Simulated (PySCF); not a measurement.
C2H6OSi, neutral, multiplicity 1. Atoms are numbered in the order given.

```xyz
10

Si     0.8668    -0.3146     0.6021
C      1.0712     1.2776    -0.4486
H      2.0811     1.6949    -0.3104
H      0.3429     2.0585    -0.1633
H      0.9324     1.0826    -1.5277
O     -0.6984    -0.7711     0.2484
C     -1.7164    -0.2576    -0.5621
H     -1.4291     0.6762    -1.0743
H     -1.9933    -1.0019    -1.3267
H     -2.6112    -0.0573     0.0498
```
Charge 0, spin multiplicity 1.

The structure is a stationary point at PBE0-D3(BJ)/def2-SVP. Other conformers were not sampled.

All values below come from PBE0/def2-TZVP run with PySCF.

ESP charges are fitted to the potential on shells at 1.4 to 2.0 van der Waals radii. Atomic charges (e):

```csv
atom,IAO,Löwdin,Mulliken,meta-Löwdin,ESP fit
Si1,0.66,0.18,0.27,0.58,-0.11
C2,-0.76,-0.54,-0.55,-0.62,0.27
H3,0.16,0.12,0.14,0.13,-0.06
H4,0.15,0.12,0.14,0.13,-0.03
H5,0.15,0.12,0.14,0.13,-0.03
O6,-0.58,0.04,-0.30,-0.55,-0.27
C7,-0.21,-0.38,-0.21,-0.12,0.33
H8,0.13,0.10,0.11,0.10,-0.05
H9,0.15,0.11,0.13,0.12,-0.02
H10,0.15,0.11,0.13,0.12,-0.02
```

Computed Mayer and Wiberg (Löwdin basis) orders of the bonds:
| bond | Mayer | Wiberg |
|---|---|---|
| Si1–C2 | 0.90 | 1.35 |
| C2–H3 | 0.95 | 0.91 |
| C2–H4 | 0.93 | 0.90 |
| C2–H5 | 0.93 | 0.90 |
| Si1–O6 | 1.20 | 1.75 |
| O6–C7 | 0.95 | 1.54 |
| C7–H8 | 0.96 | 0.93 |
| C7–H9 | 0.97 | 0.94 |
| C7–H10 | 0.97 | 0.94 |
